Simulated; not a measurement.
Valence configurations of Po3+. All-electron calculation, scalar-relativistic Kohn-Sham, SCAN, spin-polarised, spherical densities, finite nucleus; open shells are filled with parallel spins first (spin-orbit coupling, left out, can overturn this in heavy ions); meta-GGA in the generalised Kohn-Sham scheme; Fermi nuclear charge, rms radius 5.5628 fm. Program: a radial shooting solver on a logarithmic mesh with Libxc functionals. Energies are relative to [Hg] 6p1; eigenvalues in eV for spin up.

[
 {"valence": "[Hg] 6p1", "E (eV)": "0.000", "moment (Bohr magnetons)": "1", "e(4f)": "-204.25", "e(5d)": "-62.898", "e(6p)": "-30.588", "e(6s)": "-44.293"},
 {"valence": "[Xe] 4f14 5d10 6s1 6p2", "E (eV)": "11.482", "moment (Bohr magnetons)": "3", "e(4f)": "-205.81", "e(5d)": "-64.436", "e(6p)": "-32.394", "e(6s)": "-46.376"},
 {"valence": "[Xe] 4f14 5d9.5 6s2 6p1.5", "E (eV)": "16.343", "moment (Bohr magnetons)": "2", "e(4f)": "-207.85", "e(5d)": "-65.727", "e(6p)": "-31.850", "e(6s)": "-45.963"},
 {"valence": "[Xe] 4f14 5d10 6p3", "E (eV)": "25.663", "moment (Bohr magnetons)": "3", "e(4f)": "-207.55", "e(5d)": "-66.125", "e(6p)": "-33.156", "e(6s)": "-"},
 {"valence": "[Xe] 4f14 5d9.5 6s1 6p2.5", "E (eV)": "27.498", "moment (Bohr magnetons)": "4", "e(4f)": "-209.35", "e(5d)": "-67.194", "e(6p)": "-33.524", "e(6s)": "-47.971"},
 {"valence": "[Xe] 4f14 5d9 6s2 6p2", "E (eV)": "33.119", "moment (Bohr magnetons)": "3", "e(4f)": "-211.44", "e(5d)": "-68.512", "e(6p)": "-33.125", "e(6s)": "-47.685"},
 {"valence": "[Xe] 4f13.5 5d10 6s2 6p1.5", "E (eV)": "89.066", "moment (Bohr magnetons)": "2", "e(4f)": "-215.51", "e(5d)": "-66.664", "e(6p)": "-31.972", "e(6s)": "-46.179"},
 {"valence": "[Xe] 4f13.5 5d9.5 6s2 6p2", "E (eV)": "106.48", "moment (Bohr magnetons)": "3", "e(4f)": "-219.14", "e(5d)": "-69.486", "e(6p)": "-33.257", "e(6s)": "-47.914"},
 {"valence": "[Xe] 4f13 5d10 6s2 6p2", "E (eV)": "182.58", "moment (Bohr magnetons)": "3", "e(4f)": "-226.91", "e(5d)": "-70.456", "e(6p)": "-33.384", "e(6s)": "-48.133"},
 {"valence": "[Xe] 4f13 5d10 6s1.5 6p2.5", "E (eV)": "188.57", "moment (Bohr magnetons)": "4", "e(4f)": "-227.67", "e(5d)": "-71.198", "e(6p)": "-34.175", "e(6s)": "-49.077"}
]

NIST lists [Hg] 6p1 as the ground configuration; this level of theory agrees among the configurations tried. The energies are those of spherical high-spin densities, not of single terms.

Time and hardware: 10 timed runs behind this needed 0.35 to 0.55 s of wall time each (median 0.51 s), on one thread (processor not recorded).
